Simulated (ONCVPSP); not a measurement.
## americium: ONCV pseudisation with PBEsol, scalar-relativistic reference atom.

Input for ONCVPSP 4.0.1:

```
# ATOM AND REFERENCE CONFIGURATION
# atsym  z   nc   nv     iexc    psfile
  Am 95.00   15    3  -116133      upf
#
#   n    l    f
    1    0    2.00
    2    0    2.00
    2    1    6.00
    3    0    2.00
    3    1    6.00
    3    2   10.00
    4    0    2.00
    4    1    6.00
    4    2   10.00
    4    3   14.00
    5    0    2.00
    5    1    6.00
    5    2   10.00
    6    0    2.00
    6    1    6.00
    5    3    6.00
    6    2    1.00
    7    0    2.00
#
# PSEUDOPOTENTIAL AND OPTIMIZATION
# lmax
    3
#
#   l,   rc,      ep,       ncon, nbas, qcut
    0    3.30    0.00    3    6    2.20
    1    3.15    0.24    4    8    2.20
    2    2.90    0.00    4    9    3.60
    3    1.00    0.00    3    7   10.80
#
# LOCAL POTENTIAL
# lloc, lpopt,  rc(5),   dvloc0
    4    5    0.70    0.00
#
# VANDERBILT-KLEINMAN-BYLANDER PROJECTORs
# l, nproj, debl
    0    2    0.90
    1    2    3.30
    2    2    2.20
    3    2    1.30
#
# MODEL CORE CHARGE
# icmod, fcfact, rcfact
    3    2.50    1.75
#
# LOG DERIVATIVE ANALYSIS
# epsh1, epsh2, depsh
   -2.00    5.00    0.02
#
# OUTPUT GRID
# rlmax, drl
    6.00    0.01
#
# TEST CONFIGURATIONS
# ncnf
    4
# nvcnf
#   n    l    f
    3
    5    3    7.00
    6    2    0.00
    7    0    2.00
#
    3
    5    3    7.00
    6    2    0.00
    7    0    1.00
#
    3
    5    3    7.00
    6    2    0.00
    7    0    0.00
#
    3
    5    3    8.00
    6    2    0.00
    7    0    0.00
#
```

Command:

```bash
oncvpsp.x < Am.dat > Am.out
```

Output (shortened: citation, most of the input echo, consistency checks and plot data are left out):

```
ONCVPSP  (Optimized Norm-Conservinng Vanderbilt PSeudopotential)
scalar-relativistic version 4.0.1

#   n    l    f        energy (Ha)
    1    0    2.00    -4.6166609E+03
    2    0    2.00    -8.7402755E+02
    2    1    6.00    -7.1697532E+02
    3    0    2.00    -2.2304737E+02
    3    1    6.00    -1.7982810E+02
    3    2   10.00    -1.4436599E+02
    4    0    2.00    -5.7984726E+01
    4    1    6.00    -4.3897231E+01
    4    2   10.00    -3.0424854E+01
    4    3   14.00    -1.6374808E+01
    5    0    2.00    -1.3153977E+01
    5    1    6.00    -8.7229779E+00
    5    2   10.00    -4.2481821E+00
    6    0    2.00    -1.9877191E+00
    6    1    6.00    -9.3191520E-01
    5    3    6.00    -2.2070529E-01
    6    2    1.00    -7.8089819E-02
    7    0    2.00    -1.6470339E-01

Reference configufation results
  iterations    29
  all-electron total energy (Ha)   -3.03830599D+04

Begin loop to  construct optimized pseudo wave functions
and semi-local pseudopoentials for all angular momenta

   Wellstate for l =  0  n =  9
     eigenvalue =   0.7353
     asymptotic potential =   1.2353
     half-point radius =  7.6647

Calculating optimized projector #   1

 for l=   0

    Fraction of norm inside rc  0.372488
    Optimizing pswf for qcut=   2.20 a_B^-1,  ecut=   2.42 Ha
    Residual kinetic energy error=  2.11D-04 Ha
 ERROR pspot:  first pseudo wave function has node,          program will stop
 ERROR pspot: try changing psp parameters for this l
```

The run stopped because the optimised pseudo-wave of the first projector has a node, so the radial equation cannot be inverted for a potential.

The run took about 0.89 s on one core of a shared server CPU.
